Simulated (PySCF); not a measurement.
# Excitation energy of Es by level of theory

Es [Rn] 5f11 7s2 (high-spin determinant) → Es [Rn] 5f11 6d1 7s1 (high-spin determinant), as a difference of total energies. Calculation: PySCF 2.14, in cc-pVDZ-X2C (9s8p6d4f1g, 100 functions); scalar relativity by spin-free X2C-1e. Correlated levels: valence: [Xe] 4f14 5d10 frozen; valence and next inner shell: [Kr] 4d10 4f14 frozen. The calculations carry no spin-orbit coupling.

| method | excitation energy (cm⁻¹) |
| --- | --- |
| UHF | 18992 |
| LDA | 21949 |
| PBE | 20753 |
| PBE0 | 20427 |
| r2SCAN | 18204 |
| MP2 (valence) | 23909 |
| SCS-MP2 (valence) | 25275 |
| MP2 (valence and next inner shell) | 24056 |
| SCS-MP2 (valence and next inner shell) | 25333 |

A first-order spin-orbit estimate (lowest level to lowest level, LS coupling) adds 0.176 eV.

One determinant can mix LS terms or lose the atom's symmetry, so its energy needn't be that of a pure term.
